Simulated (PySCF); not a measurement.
Isomers of C5H9NO. Theory: TDDFT CAM-B3LYP/def2-SVPD, vertical, gas phase, core orbitals frozen in the response in PySCF 2.14.0, density-fitted response routines. Geometries: GFN2-xTB; one conformer of each isolated species. Triplets are in the Tamm–Dancoff approximation. 'Strongest' means the level of largest summed f among the lowest 8 singlets; it needn't be the same kind of state in each.

Question: Rank by computed HOMO energy, highest first.
A. `CN1CCCC1=O`
B. `O=C1CCCCN1`
C. `CC(C)(C)N=C=O`
D. `[H]/N=C/OCC(=C)C`

Answer: A (-8.35 eV), B (-8.57 eV), D (-8.76 eV), C (-9.36 eV).

```json
{"SMILES": "CN1CCCC1=O", "HOMO (eV)": "-8.35", "strongest (eV)": "7.19", "f (strongest)": "0.25", "S1 (eV)": "5.90", "f (S1)": "0.001", "gap (eV)": "9.46", "S1 mainly": "H-1→L+2 (60%)"}
{"SMILES": "O=C1CCCCN1", "HOMO (eV)": "-8.57", "strongest (eV)": "7.20", "f (strongest)": "0.09", "S1 (eV)": "5.62", "f (S1)": "0.001", "gap (eV)": "9.61", "S1 mainly": "H→L+1 (28%)"}
{"SMILES": "[H]/N=C/OCC(=C)C", "HOMO (eV)": "-8.76", "strongest (eV)": "7.38", "f (strongest)": "0.48", "S1 (eV)": "6.34", "f (S1)": "0.000", "gap (eV)": "10.08", "S1 mainly": "H-2→L+2 (78%)"}
{"SMILES": "CC(C)(C)N=C=O", "HOMO (eV)": "-9.36", "strongest (eV)": "8.94", "f (strongest)": "0.05", "S1 (eV)": "6.36", "f (S1)": "0.001", "gap (eV)": "10.17", "S1 mainly": "H→L (60%)"}
```

H and L stand for HOMO and LUMO.

Run times: 4 timed runs behind this (TDDFT CAM-B3LYP/def2-SVPD; inputs of 16 atoms) needed 35 to 52 s of wall time each, on one thread (processor not recorded).
